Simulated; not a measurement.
Gas-phase electronic energies from the program, PBE0-D4/def2-TZVP geometries. CBS: MP2 limit from def2 TZ/QZ plus the TZ coupled-cluster correction, frozen cores. DFT in def2-TZVPP. B3LYP here is the variant with VWN-RPA as its local correlation; programs differ in this. Elements past krypton have def2 core potentials. For Te outer-core shells are correlated without core-valence functions, which leaves a few kJ/mol of doubt a bond. One conformer a species, not always the lowest. Close contacts that the SMILES don't draw, and that count in the energies: Al···Te 2.86 Å in `O=C[Te][SiH2][AlH2]`.

Reaction (cleavage of the Al–Si bond): `O=C[Te][SiH2][AlH2]` + `CCNC` → `CC[N](C)[AlH2]` + `O=C[Te][SiH3]`

```tsv
level	ΔE (kJ/mol)	difference from CCSD(T)/CBS
PBE-D4	-43.4	16.4
ωB97X-V	-64.4	-4.6
ωB97M-V	-64.9	-5.1
B2PLYP	-71.3	-11.5
B3LYP	-69.3	-9.5
MP2/def2-TZVPP	-69.6	-9.8
CCSD(T)/def2-TZVPP	-63.4	-3.6
SCS-MP2/def2-QZVPP	-72.5	-12.7
MP2/CBS(def2)	-66.0	-6.2
CCSD/CBS(def2)	-63.3	-3.5
CCSD(T)/CBS	-59.8	0
```

Largest T1 diagnostic among the species: 0.016.

In def2-TZVPP, CCSD(T) changes the Hartree–Fock value by +18.6 kJ/mol (the triples alone add +3.5 kJ/mol) and MP2 changes it by +12.4 kJ/mol.

CCSD(T)/CBS has its own doubt, a few kJ/mol and more with outer-core shells, so smaller differences from it don't rank the levels.

Wall times of runs on species here (8 to 15 atoms): PBE-D4/def2-TZVPP single point (4 runs), 1.9 to 3.1 s each; B97M-V/def2-TZVPP single point (3 runs), 7.5 to 14 s each; MP2/def2-QZVPP single point (4 runs), 17 to 29 s each; CCSD(T)/def2-TZVPP single point (4 runs), 1.8 to 8.3 min each. They ran on 4 threads of Arm Neoverse V1 (where recorded). Some hosts were shared, so the times are rough. The program was a development build.
